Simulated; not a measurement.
The gradient vanishes at this geometry of H11Si5 (charge +1, point group Cs), a hydrogen-bridged isomer reached by rearrangement from a start meant as [(H3Si)3Si–SiH2]+.

```xyz
16

Si    -1.1176     0.5462     1.7931
Si     0.0776    -0.4253     0.0145
Si    -0.5897     2.2033     0.2534
Si    -1.1893    -1.5146    -1.6773
Si     2.4051    -0.7839     0.3431
H     -0.3960     0.6496     3.0718
H     -2.5498     0.2138     1.8636
H      0.5687     3.0908     0.4592
H      0.1831     1.0962    -0.7239
H     -1.5759     2.6560    -0.7437
H     -2.4768    -0.7988    -1.7870
H     -0.4099    -1.4633    -2.9293
H     -1.3627    -2.8929    -1.1750
H      2.4839    -2.1115     0.9862
H      3.0582    -0.7570    -0.9798
H      2.8907     0.2917     1.2315
```
Charge +1, spin multiplicity 1.

Task: Is this stationary point a minimum or a saddle point for B3LYP (VWN5)/def2-TZVP, restricted? Give the evidence from the Hessian.

Result: Minimum. Vibrational wavenumbers (cm⁻¹): 64, 76, 78, 87, 90, 103, 247, 313, 349, 374, 407, 422, 463, 466, 488, 530, 560, 566, 587, 616, 629, 814, 842, 868, 900, 915, 931, 934, 937, 940, 1385, 1430, 2242, 2243, 2258, 2266, 2267, 2268, 2273, 2274, 2293, 2300.
